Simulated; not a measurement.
W(NMe)2(OH)2 (C₂H₈N₂O₂W), 15 atoms. Hardware: 4 threads of Arm Neoverse V2 on a shared host.

In the def2 sets W takes a core potential; there is no spin–orbit coupling. Correlated methods freeze 6 core orbitals; core or outer-core shells of W are correlated, in sets that lack core-valence functions.

How many basis functions does each of these runs have, and roughly what does it cost? PBE-D4/def2-TZVP, charge 0 singlet, energy, from earlier orbitals; MP2/def2-TZVP, charge 0 singlet, energy, from earlier orbitals; PBE0-D4/def2-TZVP, charge 0 singlet, energy and forces, from earlier orbitals; BHLYP-D4/def2-TZVP, charge 0 singlet, energy, from earlier orbitals; PBE-D4/def2-SVP, charge 0 singlet, relaxation, 29 steps; B3LYP-D4/def2-TZVP, charge 0 singlet, energy, from earlier orbitals; PBE-D4/def2-TZVP, charge 0 triplet at the geometry of the charge 0 singlet, energy, from earlier orbitals; HF/def2-TZVP, charge 0 singlet, energy, from earlier orbitals; r2SCAN-D4/def2-TZVP, charge 0 singlet, energy, from earlier orbitals; PBE0-D4/def2-TZVP, charge 1 doublet at the geometry of the charge 0 singlet, energy; PBE0-D4/def2-SVP, charge 0 singlet, energy, from earlier orbitals; PBE-D4/def2-SVP, charge 0 singlet, energy, from earlier orbitals.

Other jobs shared the machine, so times can vary by a factor of up to 3. A dash marks memory too small to be measured apart from the calling script's.

```json
{"run": "PBE-D4/def2-SVP, charge 0 singlet, energy, from earlier orbitals", "functions": "156", "fitting or Cholesky vectors": "1717", "wall time": "1.8 s", "peak host memory (GiB)": "–"}
{"run": "PBE0-D4/def2-SVP, charge 0 singlet, energy, from earlier orbitals", "functions": "156", "fitting or Cholesky vectors": "1757", "wall time": "2.4 s", "peak host memory (GiB)": "–"}
{"run": "HF/def2-TZVP, charge 0 singlet, energy, from earlier orbitals", "functions": "274", "fitting or Cholesky vectors": "2055", "wall time": "2.8 s", "peak host memory (GiB)": "0.86"}
{"run": "PBE-D4/def2-TZVP, charge 0 singlet, energy, from earlier orbitals", "functions": "274", "fitting or Cholesky vectors": "1648", "wall time": "3 s", "peak host memory (GiB)": "–"}
{"run": "B3LYP-D4/def2-TZVP, charge 0 singlet, energy, from earlier orbitals", "functions": "274", "fitting or Cholesky vectors": "1717", "wall time": "4.4 s", "peak host memory (GiB)": "0.84"}
{"run": "BHLYP-D4/def2-TZVP, charge 0 singlet, energy, from earlier orbitals", "functions": "274", "fitting or Cholesky vectors": "1949", "wall time": "4.8 s", "peak host memory (GiB)": "0.9"}
{"run": "MP2/def2-TZVP, charge 0 singlet, energy, from earlier orbitals", "functions": "274", "fitting or Cholesky vectors": "1968", "wall time": "4.8 s", "peak host memory (GiB)": "0.78"}
{"run": "r2SCAN-D4/def2-TZVP, charge 0 singlet, energy, from earlier orbitals", "functions": "274", "fitting or Cholesky vectors": "1648", "wall time": "6 s", "peak host memory (GiB)": "–"}
{"run": "PBE0-D4/def2-TZVP, charge 0 singlet, energy and forces, from earlier orbitals", "functions": "274", "fitting or Cholesky vectors": "1724", "wall time": "6.5 s", "peak host memory (GiB)": "0.92"}
{"run": "PBE-D4/def2-TZVP, charge 0 triplet at the geometry of the charge 0 singlet, energy, from earlier orbitals", "functions": "274", "fitting or Cholesky vectors": "1648", "wall time": "9 s", "peak host memory (GiB)": "–"}
{"run": "PBE0-D4/def2-TZVP, charge 1 doublet at the geometry of the charge 0 singlet, energy", "functions": "274", "fitting or Cholesky vectors": "1724", "wall time": "24 s", "peak host memory (GiB)": "1.6"}
{"run": "PBE-D4/def2-SVP, charge 0 singlet, relaxation, 29 steps", "functions": "156", "fitting or Cholesky vectors": "1717", "wall time": "43 s", "peak host memory (GiB)": "–"}
```
